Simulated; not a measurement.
CH7GaGeO. The species carries charge 0 and has multiplicity 1. The bonds changed during the relaxation, so this is another structure than the one it started from.

```xyz
11

C    -0.439    0.903    2.168
Ga    0.057   -1.023    1.637
Ge    0.485   -0.932   -2.092
O    -0.112   -0.196   -0.554
H     0.320    1.612    1.813
H    -0.520    1.029    3.252
H    -1.403    1.197    1.732
H     1.838   -0.291   -2.434
H     0.597   -2.416   -1.758
H    -0.555   -0.635   -3.183
H    -0.269    0.753   -0.583
```

What are the harmonic wavenumbers in cm⁻¹ at PBE0-D4/def2-TZVP (finite differences of forces, unscaled)? (An estimate is asked.)

The program gave: 6, 43, 57, 117, 120, 195, 298, 467, 496, 550, 615, 629, 679, 852, 867, 881, 957, 1162, 1434, 1440, 2167, 2170, 2223, 2997, 3077, 3104, 3853.

Wall-clock times of runs on this molecule (11 atoms): PBE0-D4/def2-TZVP relaxation, 26 s; PBE0-D4/def2-TZVP vibrational analysis, 3.4 min. They ran on 4 threads of Arm Neoverse V1. The hosts were shared, so the times are rough. The program was a development build.
